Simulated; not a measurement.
A geometry relaxed with B3LYP-D3(BJ)/def2-TZVP, charge 0, multiplicity 1:

```xyz
16

C      1.6083    -0.6403     0.3629
C      0.7761    -0.1418    -0.8247
N     -0.5836     0.3001    -0.5364
C     -0.6553     1.4814     0.2996
C     -1.4617    -0.7561    -0.0747
H      1.7398     0.1360     1.1185
H      2.6009    -0.9410     0.0216
H      1.1483    -1.5051     0.8440
H      0.7087    -0.9356    -1.5739
H      1.2960     0.6940    -1.3013
H     -0.0113     2.2621    -0.1095
H     -1.6799     1.8590     0.3093
H     -0.3571     1.3076     1.3474
H     -2.4925    -0.3957    -0.0679
H     -1.2312    -1.1181     0.9416
H     -1.4056    -1.6066    -0.7566
```

### Question
Write the SMILES and the bond lengths and angles.

### Answer
`CCN(C)C`
Bonded distances (Å): C1–C2 1.533, C1–H6 1.091, C1–H7 1.092, C1–H8 1.091, C2–N3 1.458, C2–H9 1.094, C2–H10 1.094, N3–C4 1.449, N3–C5 1.449, C4–H11 1.092, C4–H12 1.092, C4–H13 1.103, C5–H14 1.092, C5–H15 1.103, C5–H16 1.092. Angles (°): C2–C1–H6 111.7, C2–C1–H7 109.9, C2–C1–H8 111.7, H6–C1–H7 107.6, H6–C1–H8 108.0, H7–C1–H8 107.6, C1–C2–N3 116.8, C1–C2–H9 109.1, C1–C2–H10 109.1, N3–C2–H9 107.3, N3–C2–H10 107.3, H9–C2–H10 106.6, C2–N3–C4 114.0, C2–N3–C5 114.0, C4–N3–C5 112.4, N3–C4–H11 109.7, N3–C4–H12 109.5, N3–C4–H13 114.0, H11–C4–H12 108.0, H11–C4–H13 108.0, H12–C4–H13 107.4, N3–C5–H14 109.5, N3–C5–H15 114.0, N3–C5–H16 109.7, H14–C5–H15 107.4, H14–C5–H16 108.0, H15–C5–H16 108.0.
